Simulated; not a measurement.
Results of a calculation; reference values are marked as such.
Yb+, configuration [Xe] 4f14 6s1.

Code: a radial shooting solver on a logarithmic mesh with Libxc functionals. Model: scalar-relativistic Kohn-Sham, LDA (Slater exchange, Perdew-Wang correlation), spin-polarised, spherical densities, finite nucleus; open shells are filled with parallel spins first (spin-orbit coupling, left out, can overturn this in heavy ions); Fermi nuclear charge, rms radius 5.3108 fm.

Energy parts (eV):
total: -382300.30
kinetic: 416404.40
electron-nucleus: -940735.55
Hartree: 149758.38
exchange-correlation: -7727.53

Orbitals (lengths in bohr, moments of r in powers of bohr; r(90%) holds 90 % of the orbital's charge):
\begin{tabular}{lrrr}
orbital & occ. & eigenvalue (eV) & r(90%) \\ \hline
1s up & 1 & -61180.10 & 0.0357 \\
1s down & 1 & -61180.09 & 0.0357 \\
2s up & 1 & -10372.79 & 0.129 \\
2s down & 1 & -10372.78 & 0.129 \\
2p up & 3 & -9148.434 & 0.121 \\
2p down & 3 & -9148.428 & 0.121 \\
3s down & 1 & -2342.674 & 0.318 \\
3s up & 1 & -2342.672 & 0.318 \\
3p down & 3 & -1973.447 & 0.324 \\
3p up & 3 & -1973.445 & 0.324 \\
3d down & 5 & -1522.453 & 0.305 \\
3d up & 5 & -1522.453 & 0.305 \\
4s down & 1 & -465.6609 & 0.702 \\
4s up & 1 & -465.6550 & 0.702 \\
4p down & 3 & -344.3627 & 0.755 \\
4p up & 3 & -344.3589 & 0.755 \\
4d up & 5 & -184.5428 & 0.844 \\
4d down & 5 & -184.5426 & 0.843 \\
5s up & 1 & -61.9670 & 1.75 \\
5s down & 1 & -61.9118 & 1.75 \\
5p up & 3 & -34.4849 & 2.15 \\
5p down & 3 & -34.3647 & 2.14 \\
4f up & 7 & -10.0343 & 1.39 \\
4f down & 7 & -10.0037 & 1.38 \\
6s up & 1 & -9.8619 & 5.06 \\
6s down & 0 & -9.0542 & 5.16 \\
5d up & 0 & -6.9648 & 4.52 \\
5d down & 0 & -6.3887 & 4.50 \\
6p up & 0 & -5.9119 & 6.56 \\
6p down & 0 & -5.2506 & 6.92 \\
7s up & 0 & -2.9001 & 11.4 \\
7s down & 0 & -2.7530 & 11.8 \\
5f up & 0 & -1.0436 & 19.1 \\
5f down & 0 & -0.9906 & 20.7 \\
\end{tabular}

The highest occupied level is 6s up at -9.862 eV. The electron density at the nucleus is 1.081e+06 e/bohr^3 (large components only). Summed over all electrons, <r^2> = 50.31 bohr^2, which gives a Langevin (diamagnetic) susceptibility term of -39.8 x 10^-6 cm^3/mol. The density falls to 0.001 e/bohr^3 at r = 4.31 bohr. Spin moment in Bohr magnetons: 1.

Timing: the calculation behind this needed 15 s on one thread (processor not recorded).
